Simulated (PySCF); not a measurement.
Stationary points of ThO₂

All numbers come from B3LYP/[Th Stuttgart RSC 1997 with ECP60, O def2-TZVP], scalar-relativistic core potentials, density fitting, no spin–orbit coupling, PySCF.

Relaxations began from a few typed shapes. The search is not exhaustive: other isomers or separated fragments can lie lower, and high-lying points may rest on an excited occupation.

Order these stationary points by electronic energy, lowest first, in kJ/mol from the lowest minimum.
A. singlet D∞h: Th–O 1.899 Å (×2); O–Th–O 180.0°
B. singlet C2v: Th–O 1.902 Å (×2); O–Th–O 118.6°

B (0.0), A (39.5).

Which of them are minima?

By energy in kJ/mol, 0.0: minimum; 39.5: saddle point, 2 imaginary modes.

Formally Th is in oxidation state +4, with 0 electrons left for the f, d and s shells; the Mulliken f population is 0.94.

For the lowest minimum: no spin–orbit coupling is included, which matters more the heavier the element.

Cost: of two timed runs behind this (inputs of 3 atoms), the shorter needed 31 s of wall time and the longer 47 s, on 4 threads of Arm Neoverse V2. The hosts were shared, so the times are rough.
